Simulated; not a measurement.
All-electron atom: Sg in [Rn] 5f14 6d4 7s2. All-electron calculation, scalar-relativistic Kohn-Sham, HCTH/407, spin-unpolarised, spherical densities, point nucleus. Program: a radial shooting solver on a logarithmic mesh with Libxc functionals.

Local quantities along the radius. ELF = 1/(1 + alpha^2) is the electron localisation function; alpha = (tau - tau_W)/tau_unif compares the Pauli kinetic energy density with that of the uniform gas; -r V(r) is the screened charge that the Kohn-Sham potential presents (atomic units); r v_xc is r times the local exchange-correlation potential (hartree bohr). tau is taken from the large components.

r (bohr),ELF,alpha,-r V(r),r v_xc
0.0006463,1.000,0.01349,105.5,-0.1250
0.0008901,1.000,0.01665,105.3,-0.1472
0.001216,1.000,0.02119,105.0,-0.1812
0.001675,0.999,0.02848,104.6,-0.2263
0.002288,0.998,0.04047,104.1,-0.2779
0.00315,0.996,0.06313,103.4,-0.3362
0.004304,0.988,0.1082,102.5,-0.3946
0.00588,0.958,0.2095,101.3,-0.4475
0.008097,0.823,0.4633,99.70,-0.4844
0.01106,0.507,0.9858,97.67,-0.4977
0.01523,0.333,1.415,95.05,-0.5563
0.02081,0.493,1.014,91.85,-0.6888
0.02866,0.728,0.6113,87.72,-0.8303
0.03916,0.699,0.6564,82.79,-0.9324
0.05349,0.401,1.223,76.88,-0.9555
0.07367,0.455,1.094,69.83,-1.103
0.1006,0.696,0.6602,62.02,-1.286
0.1386,0.447,1.113,53.25,-1.296
0.1893,0.439,1.131,44.30,-1.409
0.2607,0.707,0.6431,35.20,-1.613
0.3562,0.381,1.273,26.99,-1.420
0.4866,0.477,1.048,19.70,-1.464
0.6702,0.619,0.7854,13.19,-1.592
0.9156,0.467,1.067,8.327,-1.447
1.261,0.496,1.007,5.019,-1.307
1.723,0.392,1.244,2.973,-1.099
2.372,0.317,1.466,1.748,-0.9385
3.241,0.394,1.241,1.107,-0.8364
4.427,0.236,1.799,0.6191,-0.5586
6.097,0.037,5.091,0.7169,-0.7101
8.329,0.001,31.36,0.1360,-0.1357

On this mesh the ELF has minima near r = 0.015, 0.063, 0.16, 0.42, 2.4 bohr, which separate the shells, and maxima near 0.033 (0.75), 0.10 (0.70), 0.26 (0.71), 0.57 (0.63), 1.3 (0.50), 3.2 (0.39).

Time and hardware: the calculation behind this took 0.24 s of wall time on one thread (processor not recorded).
